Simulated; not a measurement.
Species: Am. Configuration: [Rn] 5f7 7s2.

Method: Dirac Kohn-Sham, LDA (Slater exchange, Perdew-Wang correlation), spin-unpolarised, spherical densities, finite nucleus; open shells fill j = l - 1/2 first; Fermi nuclear charge, rms radius 5.9048 fm; computed with a radial shooting solver on a logarithmic mesh with Libxc functionals.

Energy parts (Ry):
total: -60962.3124
kinetic: 75855.0729
electron-nucleus: -158493.1221
Hartree: 22661.8511
exchange-correlation: -986.1142

Orbitals (lengths in bohr, moments of r in powers of bohr):
| orbital | occ. | eigenvalue (Ry) | <r> | <r^2> | <r^4> | <1/r> | small-component weight |
|---|---|---|---|---|---|---|---|
| 1s1/2 | 2 | -9186.293 | 0.01303 | 0.0002394 | 1.656e-07 | 129.7 | 1.37e-01 |
| 2s1/2 | 2 | -1736.959 | 0.05383 | 0.003506 | 0.00002208 | 33.04 | 3.25e-02 |
| 2p1/2 | 2 | -1679.391 | 0.04334 | 0.002393 | 0.00001246 | 33.06 | 3.28e-02 |
| 2p3/2 | 4 | -1349.423 | 0.05399 | 0.003554 | 0.00002485 | 23.65 | 2.73e-02 |
| 3s1/2 | 2 | -442.8594 | 0.1403 | 0.02270 | 0.0007842 | 11.98 | 1.12e-02 |
| 3p1/2 | 2 | -416.0634 | 0.1315 | 0.02029 | 0.0006590 | 11.91 | 1.12e-02 |
| 3p3/2 | 4 | -339.4073 | 0.1506 | 0.02637 | 0.001089 | 9.412 | 9.59e-03 |
| 3d3/2 | 4 | -296.4447 | 0.1295 | 0.01970 | 0.0006828 | 9.319 | 9.49e-03 |
| 3d5/2 | 6 | -281.1597 | 0.1351 | 0.02131 | 0.0007868 | 8.833 | 9.10e-03 |
| 4s1/2 | 2 | -114.7534 | 0.3041 | 0.1046 | 0.01567 | 5.144 | 4.13e-03 |
| 4p1/2 | 2 | -102.4591 | 0.3016 | 0.1037 | 0.01577 | 5.041 | 4.03e-03 |
| 4p3/2 | 4 | -82.13082 | 0.3390 | 0.1306 | 0.02481 | 4.180 | 3.41e-03 |
| 4d3/2 | 4 | -62.42636 | 0.3343 | 0.1288 | 0.02551 | 4.006 | 3.20e-03 |
| 4d5/2 | 6 | -58.72546 | 0.3453 | 0.1372 | 0.02885 | 3.834 | 3.05e-03 |
| 4f5/2 | 6 | -32.76130 | 0.3314 | 0.1283 | 0.02903 | 3.581 | 2.71e-03 |
| 4f7/2 | 8 | -31.77007 | 0.3368 | 0.1323 | 0.03079 | 3.517 | 2.65e-03 |
| 5s1/2 | 2 | -25.73832 | 0.6268 | 0.4395 | 0.2706 | 2.311 | 1.38e-03 |
| 5p1/2 | 2 | -20.81745 | 0.6490 | 0.4733 | 0.3194 | 2.201 | 1.28e-03 |
| 5p3/2 | 4 | -15.78836 | 0.7293 | 0.5974 | 0.5099 | 1.876 | 1.06e-03 |
| 5d3/2 | 4 | -8.54423 | 0.8095 | 0.7447 | 0.8379 | 1.654 | 8.51e-04 |
| 5d5/2 | 6 | -7.79663 | 0.8378 | 0.7979 | 0.9643 | 1.586 | 8.02e-04 |
| 5f5/2 | 6 | -0.21587 | 1.354 | 2.368 | 16.31 | 1.018 | 3.62e-04 |
| 5f7/2 | 1 | -0.13222 | 1.426 | 2.698 | 24.28 | 0.9782 | 3.38e-04 |
| 6s1/2 | 2 | -3.70435 | 1.391 | 2.164 | 6.782 | 0.9626 | 3.29e-04 |
| 6p1/2 | 2 | -2.27843 | 1.560 | 2.743 | 11.37 | 0.8488 | 2.60e-04 |
| 6p3/2 | 4 | -1.49917 | 1.831 | 3.795 | 22.28 | 0.7056 | 1.87e-04 |
| 7s1/2 | 2 | -0.29782 | 4.044 | 18.57 | 544.5 | 0.3097 | 3.47e-05 |

The highest occupied level is 5f7/2 at -1.799 eV. The density falls to 0.001 e/bohr^3 at r = 5.18 bohr. Summed over all electrons, <r^2> = 95.54 bohr^2, which gives a Langevin (diamagnetic) susceptibility term of -75.7 x 10^-6 cm^3/mol. The electron density at the nucleus is 7.848e+06 e/bohr^3.

Time and hardware: the run behind this needed 0.23 s of wall time on one thread (processor not recorded).
